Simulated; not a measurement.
def2 core potentials replace the inner electrons of Sn.

**C7H18F3N3Sn, SMILES `C[N](C)[Sn]([N](C)C)([N](C)C)[C](F)(F)F` (charge 0, multiplicity 1)**

Level of theory: PBE0-D3(BJ)/def2-SVP run with an electronic-structure code.

* **HOMO**: -5.88 eV
* **dipole moment**: 1.88 D
* **LUMO**: -0.07 eV
* **HOMO–LUMO gap**: 5.81 eV
* **vertical ionisation energy (Delta-SCF)**: 7.38 eV
* **adiabatic ionisation energy (no zero-point term)**: 7.07 eV
* **hole reorganisation energy (four-point)**: 0.867 eV
* **adiabatic electron affinity (no zero-point term)**: 0.50 eV
* **electron reorganisation energy (four-point)**: 3.496 eV (the anion is unbound at the neutral geometry and def2-SVP has no diffuse functions, so this value and the electron affinity depend strongly on the basis)
* **total energy**: -954.2981 Ha
* **cost**: roughly 4 core-minutes

```xyz
32

C     -0.7139     2.1751    -1.3990
N     -0.6990     1.8001    -0.0082
C     -0.5242     2.9046     0.8983
Sn    -0.0661    -0.0715     0.4674
N      1.7864    -0.7294    -0.0475
C      2.9059    -0.6000     0.8481
C      2.1429    -0.7194    -1.4430
N     -1.2829    -1.2494    -0.6290
C     -2.6740    -0.9134    -0.7838
C     -0.9704    -2.6417    -0.8184
C     -0.1859    -0.2238     2.6716
F      0.6737     0.6070     3.2881
F     -1.4108     0.0804     3.1193
F      0.0975    -1.4623     3.0951
H     -1.5381     2.8864    -1.6021
H      0.2249     2.6640    -1.7371
H     -0.8820     1.2931    -2.0374
H     -0.5476     2.5693     1.9461
H     -1.3453     3.6374     0.7765
H      0.4266     3.4588     0.7460
H      2.5837    -0.6415     1.8993
H      3.4783     0.3422     0.7111
H      3.6192    -1.4334     0.6970
H      2.6455     0.2173    -1.7664
H      1.2497    -0.8560    -2.0736
H      2.8352    -1.5523    -1.6745
H     -3.3361    -1.4776    -0.0938
H     -3.0207    -1.1305    -1.8133
H     -2.8330     0.1601    -0.5987
H     -1.2124    -2.9641    -1.8502
H      0.1040    -2.8196    -0.6575
H     -1.5308    -3.3097    -0.1309
```
